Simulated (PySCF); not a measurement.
PySCF input for Al2(mu-F)2(Me)4 (C4H12Al2F2), SMILES [Al]([CH3])([CH3])[F].[CH3][Al]([F])[CH3] (of the two monomers; the molecule is their bridged dimer), neutral, multiplicity 1, C-PCM-ωB97X/def2-SVP. Geometry optimised at PBE0-D3(BJ)/def2-SVP. The isomer is the one that the SMILES or the coordinates give; other isomers of the formula were not compared.

```python
import numpy as np
from pyscf import gto, scf, dft
from pyscf.solvent import pcm

mol = gto.M(
    atom='''
    Al    0.00000000   -0.00000000    1.42069958
    Al   -0.00000000    0.00000000   -1.42069958
    F    -1.18793608    0.00000001   -0.00000000
    C    -0.00000000    1.75198043    2.26294607
    H     0.88521587    1.89343905    2.90530227
    H     0.00000000    2.56553269    1.51937501
    H    -0.88521586    1.89343906    2.90530227
    C    -0.00000000   -1.75198044    2.26294606
    H     0.88521586   -1.89343907    2.90530226
    H    -0.88521587   -1.89343907    2.90530226
    H    -0.00000001   -2.56553269    1.51937500
    F     1.18793608   -0.00000001    0.00000000
    C     0.00000000    1.75198044   -2.26294606
    H     0.88521587    1.89343907   -2.90530226
    H    -0.88521586    1.89343907   -2.90530226
    H     0.00000001    2.56553269   -1.51937500
    C     0.00000000   -1.75198043   -2.26294607
    H     0.88521586   -1.89343906   -2.90530227
    H    -0.00000000   -2.56553269   -1.51937501
    H    -0.88521587   -1.89343905   -2.90530227
    ''',
    basis='def2-SVP',
    charge=0,
    spin=0,
    max_memory=1600,
    verbose=3,
)
mf = dft.RKS(mol, xc='wb97x').density_fit(auxbasis='def2-universal-jkfit')
mf.grids.level = 3
mf.conv_tol = 1e-9
mf.max_cycle = 100
mf.kernel()
res = {}
for name, eps in {'water': 78.355, '1-octanol': 9.8629, 'tetrahydrofuran': 7.4257}.items():
    s = mf.PCM()
    s.with_solvent.method, s.with_solvent.eps, s.with_solvent.lebedev_order = 'C-PCM', eps, 17
    s.kernel(mf.make_rdm1())
    res[name] = (s.e_tot, eps, s.dip_moment(), s.mo_energy, s.converged)
    print(f'{name}: electrostatic solvation free energy {(s.e_tot - mf.e_tot) * 627.509474:.3f} kcal/mol')
```

It prints:

```
converged SCF energy = -843.935289286498

WARN: PCM is an experimental feature. It is still in testing.
Features and APIs may be changed in the future.

converged SCF energy = -843.940253171916
Dipole moment(X, Y, Z, Debye): -0.00000, -0.00000,  0.00000
water: electrostatic solvation free energy -3.115 kcal/mol

WARN: PCM is an experimental feature. It is still in testing.
Features and APIs may be changed in the future.

converged SCF energy = -843.939787584024
Dipole moment(X, Y, Z, Debye): -0.00000, -0.00000, -0.00000
1-octanol: electrostatic solvation free energy -2.823 kcal/mol

WARN: PCM is an experimental feature. It is still in testing.
Features and APIs may be changed in the future.

converged SCF energy = -843.939613898794
Dipole moment(X, Y, Z, Debye): -0.00000, -0.00000,  0.00000
tetrahydrofuran: electrostatic solvation free energy -2.714 kcal/mol
```

The run converged.
